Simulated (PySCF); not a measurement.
Ga(F)(OH)2(OH2) (FGaH4O3), SMILES O.[F][Ga]([OH])[OH] (of its parts, which are bonded in the computed structure), neutral, multiplicity 1.

Coordinates come from a ωB97X-D3(BJ)/def2-SVP optimisation. The structure was generated by enumeration; whether it is a known compound was not checked. The values are those of a single conformer.

All values below come from PBE/def2-TZVP (PySCF).

Gas-phase values at a fixed geometry.

| Property | Value |
|---|---|
| total energy | -2252.43020 hartree |
| highest occupied level | -6.90 eV |
| lowest empty level | -1.46 eV |
| orbital gap | 5.44 eV |
| dipole moment | 2.21 D |
| quadrupole, principal values (traceless, Buckingham form, about the centre of nuclear charge) | -12.12, 2.51, 9.61 D·Å |
| mean static polarisability | 40.5 bohr³ (6.00 Å³) |
| polarisability, principal values | 35.7, 41.2, 44.4 bohr³ |
